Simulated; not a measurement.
Species: Es2+. Configuration: [Hg] 5f11 6p5 7p1 (not the ground configuration). Calculated with a radial shooting solver on a logarithmic mesh with Libxc functionals: scalar-relativistic Kohn-Sham, PBE, spin-polarised, spherical densities, finite nucleus; open shells are filled with parallel spins first (spin-orbit coupling, left out, can overturn this in heavy ions); Fermi nuclear charge, rms radius 5.85 fm (estimated from 0.836 A^(1/3) + 0.57 fm). Some entries of the table are withheld. Estimate them.

orbital,occ.,eigenvalue (eV),<r^2> (bohr^2)
1s up,1,-139008.1,0.0002114
1s down,1,-139008.0,0.0002114
2s up,1,-26768.47,0.003125
2s down,1,-26768.43,0.003125
2p up,3,-21623.50,0.002917
2p down,3,-21623.45,0.002917
3s up,1,-6928.801,0.02005
3s down,1,-6928.368,0.02005
3p up,3,-5524.232,0.02219
3p down,3,-5523.770,0.02219
3d up,5,-4439.115,0.01861
3d down,5,-4438.745,0.01860
4s up,1,-1852.626,0.09107
4s down,1,-1852.322,0.09107
4p up,3,-1395.108,0.1086
4p down,3,-1394.848,0.1085
4d up,5,-981.8067,0.1175
4d down,5,-981.5163,0.1174
4f up,7,-561.1937,0.1117
4f down,7,-560.7575,0.1117
5s up,1,-439.3397,0.3738
5s down,1,-438.0207,0.3731
5p up,3,-293.3674,0.4822
5p down,3,-291.7227,0.4810
5d up,5,-152.9313,0.6538
5d down,5,-150.9866,0.6515
6s up,1,-79.4813,1.797
6s down,1,-77.1572,1.807
6p up,3,-45.2704,(1)
6p down,2,-43.2483,(2)
5f up,7,-25.8995,(3)
5f down,4,-23.7013,(4)
7p up,1,-12.5611,18.19
7p down,0,-11.2618,17.56

Answer. 
(1) 6p up <r^2> (bohr^2): 2.820
(2) 6p down <r^2> (bohr^2): 2.868
(3) 5f up <r^2> (bohr^2): 1.509
(4) 5f down <r^2> (bohr^2): 1.535

The calculation behind this took 0.4 s of wall time on one thread (processor not recorded).
